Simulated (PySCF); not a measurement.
TDDFT excited states: C7H10Ge

Compound: C₇H₁₀Ge.
Structure used (PBE0-D3(BJ)/def2-SVP), in Å, numbered top down from 1:
```xyz
18
C7H10Ge angstrom
C      3.1493   -0.3148   -0.2835
C      1.7561   -0.3837   -0.6943
C      0.5941   -0.4411   -1.0403
C     -0.8054   -0.5036   -1.4274
C     -1.5987   -1.5365   -0.6538
C     -2.6775   -1.1833    0.0572
C     -3.1354    0.2471    0.1128
Ge    -1.8258    1.1654   -1.0363
H      3.4134    0.6913    0.0798
H      3.8257   -0.5559   -1.1194
H      3.3592   -1.0273    0.5303
H     -0.8716   -0.7115   -2.5110
H     -1.2555   -2.5767   -0.6817
H     -3.2374   -1.9443    0.6134
H     -3.1339    0.6339    1.1455
H     -4.1651    0.3624   -0.2636
H     -2.4550    1.7696   -2.3067
H     -0.9755    2.2244   -0.3169
```

Theory: TDDFT CAM-B3LYP/def2-SVPD, vertical, gas phase, core orbitals frozen in the response (PySCF). The CAM-B3LYP/def2-SVPD calculation is non-relativistic and has no spin–orbit coupling, an omission that weighs most on germanium.

Problem. What does the calculation give for the low-lying excited states?

Solution. 

| state | E (eV) | λ (nm) | ν̃ (cm⁻¹) | f | main configurations (H = HOMO, L = LUMO) |
| --- | --- | --- | --- | --- | --- |
| S1 | 6.01 | 206.2 | 48490 | 0.011 | H→L (31%), H→L+1 (18%), H→L+2 (16%) |
| S2 | 6.37 | 194.7 | 51360 | 0.012 | H→L (29%), H-1→L+1 (11%) |
| S3 | 6.39 | 193.9 | 51560 | 0.0057 | H→L+1 (31%), H→L+2 (18%), H→L+5 (14%) |
| S4 | 6.52 | 190.3 | 52550 | 0.031 | H→L+2 (22%), H-1→L+1 (19%) |
| S5 | 6.68 | 185.5 | 53900 | 0.0078 | H→L+3 (27%), H→L+2 (11%), H→L+1 (9%) |
| S6 | 6.79 | 182.6 | 54760 | 0.023 | H-1→L (53%), H-1→L+2 (12%), H-1→L+1 (10%) |
| S7 | 6.85 | 181.0 | 55250 | 0.011 | H-2→L (41%), H→L+2 (13%) |
| S8 | 7.00 | 177.2 | 56450 | 0.033 | H→L+4 (20%), H-2→L (18%), H→L+1 (14%) |
| S9 | 7.15 | 173.5 | 57640 | 0.132 | H-2→L+1 (45%), H-2→L+2 (26%) |
| S10 | 7.21 | 172.0 | 58140 | 0.0054 | H→L+4 (37%), H→L+3 (20%) |

Triplets, Tamm–Dancoff:

```csv
state,E (eV),λ (nm),"main configurations (H = HOMO, L = LUMO)"
T1,4.33,286.4,"H-2→L+2 (44%), H-2→L+1 (18%)"
T2,5.23,237.2,"H→L+1 (12%), H→L+8 (9%)"
T3,5.64,219.9,"H→L+5 (12%), H→L (11%), H→L+2 (9%)"
T4,5.70,217.5,H-1→L+9 (13%)
```

The lowest singlet lies at 6.01 eV (206 nm, ultraviolet) and is weak; its leading configuration is HOMO→LUMO (31%). The strongest level in the table is S9 at 7.15 eV (173 nm, f = 0.132). Löwdin shares by element: HOMO carbon 66% or more, germanium 8% (atoms not listed hold the other 26%); LUMO germanium 32%, carbon 14% or more, hydrogen 7% or more (atoms not listed hold the other 47%). The oscillator strengths of these states sum to 0.272; summed over the whole spectrum of an exact calculation they would give the number of electrons, 84 (Thomas–Reiche–Kuhn). Orbital energies (eV): HOMO-3 -9.95, HOMO-2 -8.69, HOMO-1 -8.47, HOMO -7.94, LUMO 1.07, LUMO+1 1.27, LUMO+2 1.51. The listed states span 1.20 eV, and the widest gap between neighbours is 0.36 eV (S1 to S2). No computed singlet lies in the visible range (380 to 750 nm); the lowest, at 206 nm, stands 2.75 eV above its violet end (3.26 eV). All these states lie below the vertical ionisation energy of 8.59 eV (ΔSCF). The window holds the lowest 10 singlets.

Timing: the TDDFT CAM-B3LYP/def2-SVPD run behind this (18 atoms in its input) took 13 min of wall time on one thread of Arm Neoverse N1, with a peak memory of 1.5 GiB. The host was shared with other jobs.
